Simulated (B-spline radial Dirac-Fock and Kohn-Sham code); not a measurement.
Atomic dubnium: differential elastic cross section for positrons at 20.6 keV

Model: relativistic (Dirac) partial waves in the static field of the Dirac-Fock atom, without polarisation or absorption potentials. Program: a radial B-spline solver.

Input of the calculation (task.json; shells as n, l, electrons):

```json
{"items": [{
  "Z": 105,
  "q": 0,
  "cfg": [[1, 0, 2], [2, 0, 2], [2, 1, 6], [3, 0, 2], [3, 1, 6], [3, 2, 10], [4, 0, 2], [4, 1, 6], [4, 2, 10], [4, 3, 14], [5, 0, 2], [5, 1, 6], [5, 2, 10], [5, 3, 14], [6, 0, 2], [6, 1, 6], [6, 2, 3], [7, 0, 2]],
  "A": 268,
  "rrms": 5.9599,
  "do": "elastic",
  "energies": [[20600.0, 1]],
  "theta": [5, 10, 15, 20, 25, 30, 35, 40, 45, 50, 55, 60, 65, 70, 75, 80, 85, 90, 95, 100, 105, 110, 115, 120, 125, 130, 135, 140, 145, 150, 155, 160, 165, 170, 175]
}]}
```

Launch: `python xray2_run.py task.json out`

```csv
θ (°),dσ/dΩ (Å²/sr)
5,4.51
10,0.566
15,0.168
20,0.0674
25,0.0328
30,0.0184
35,0.0113
40,0.00741
45,0.00509
50,0.00364
55,0.00268
60,0.00203
65,0.00157
70,0.00125
75,0.00101
80,0.000827
85,0.000690
90,0.000584
95,0.000501
100,0.000436
105,0.000383
110,0.000341
115,0.000306
120,0.000277
125,0.000254
130,0.000235
135,0.000218
140,0.000205
145,0.000194
150,0.000185
155,0.000178
160,0.000172
165,0.000168
170,0.000165
175,0.000163
```

The total elastic cross section is 0.729 Å², the first transport cross section 0.0129 Å² and the second, weighted with (3/2) sin²θ, 0.0284 Å². The mean deflection is ⟨1 − cos θ⟩ = 0.0177, and 0.27 % of the collisions scatter beyond 90°.

Phase shifts modulo π (rad) for κ = −1 to −5: 1.179, -0.877, -0.132, 0.402, 0.804.
